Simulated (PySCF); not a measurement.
A GIAO shielding run with PySCF 2.14 (density fitting, non-relativistic, gas phase) on `Cl[Si](Cl)(Br)Br`, Br2Cl2Si:

```
$ OMP_NUM_THREADS=1 python probes_run.py task.json out

{"job": {"kind": "nmr", "xc": "B97-2", "basis": "pcSseg-2", "pop": false}, "charge": 0, "multiplicity": 1}
Cl    -0.272895     1.874422    -0.756729
Si    -0.012427     0.016235     0.005795
Cl    -1.170832    -0.192535     1.655141
Br     2.089749    -0.259512     0.551093
Br    -0.599872    -1.470497    -1.490762
```

Hardware: 1 thread of an Arm Neoverse N1, shared host.

Q: How large is the calculation?

A: 118 electrons, 255 basis functions and 1084 auxiliary functions.

Q: How long does it take, and how much memory does it need?

A: 58 s of wall time, with 11 SCF cycles and 4 response iterations; peak memory 1.2 GiB. Times on a shared host scatter by some tens of per cent.

Q: And these other runs on the same molecule and hardware: GIAO shielding at KT3/pcSseg-2; GIAO shielding at PBE0/pcSseg-2; GIAO shielding at wB97X-D/pcSseg-2?

A: KT3/pcSseg-2: 255 functions, 61 s; PBE0/pcSseg-2: 255 functions, 65 s; wB97X-D/pcSseg-2: 255 functions, 83 s.
